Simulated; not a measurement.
Start from `[OH][Ge]([OH])([Cl])[Cl]` and change one atom or group to get `[CH3][Ge]([OH])([OH])[Cl]`.

PBE0-D4/def2-TZVP geometries, multiplicity 1. Each molecule was computed in one conformer, which needn't be the lowest.

Scalar relativity is left out up to krypton.

| property | `[OH][Ge]([OH])([Cl])[Cl]` |
| --- | --- |
| size of the dipole moment (ωB97M-V/def2-TZVPP) / D | 1.95 |
| LUMO energy (B3LYP/def2-TZVPP) / eV | -1.47 |
| HOMO–LUMO gap (PBE0/def2-TZVPP) / eV | 8.23 |
| HOMO energy (PBE0/def2-TZVPP) / eV | -9.35 |
| size of the dipole moment (B3LYP/def2-TZVPP) / D | 1.94 |
| HOMO energy (ωB97M-V/def2-TZVPP) / eV | -11.64 |

(1) Give the same properties after the change, and the shifts. (Estimate.)

## Answers

(1) The calculation gave: 
| property | `[CH3][Ge]([OH])([OH])[Cl]` | shift |
| --- | --- | --- |
| size of the dipole moment (ωB97M-V/def2-TZVPP) / D | 0.87 | -1.08 |
| LUMO energy (B3LYP/def2-TZVPP) / eV | -0.29 | 1.18 |
| HOMO–LUMO gap (PBE0/def2-TZVPP) / eV | 8.97 | 0.74 |
| HOMO energy (PBE0/def2-TZVPP) / eV | -8.89 | 0.46 |
| size of the dipole moment (B3LYP/def2-TZVPP) / D | 0.88 | -1.06 |
| HOMO energy (ωB97M-V/def2-TZVPP) / eV | -11.20 | 0.44 |

With PBE0 the HOMO rises by 0.46 eV and the LUMO rises by 1.20 eV, so the gap widens by about 0.74 eV. PBE moves the HOMO by 0.56 eV and ωB97M-V by 0.44 eV. The zero-point energy changes by 92.7 kJ/mol with +9 modes. Dipoles are sizes alone; their direction can turn.

B3LYP here is the variant with VWN-RPA as its local correlation; programs differ in this.

Positive LUMOs are unbound, so they and the gaps depend on the basis.

Wall times of runs on species here (7 to 10 atoms): PBE0-D4/def2-TZVPP single point (2 runs), 4 to 5.5 s each; B97M-V/def2-TZVPP single point (2 runs), 9 to 11 s each; wB97M-V/def2-TZVPP single point (2 runs), 14 to 15 s each; PBE0-D4/def2-TZVP relaxation (2 runs), 43 to 51 s each; PBE0-D4/def2-TZVP vibrational analysis (2 runs), 2.3 to 3.1 min each. They ran on 4 threads of Arm Neoverse V1 (where recorded). Some hosts were shared with other jobs. The program was a development build.
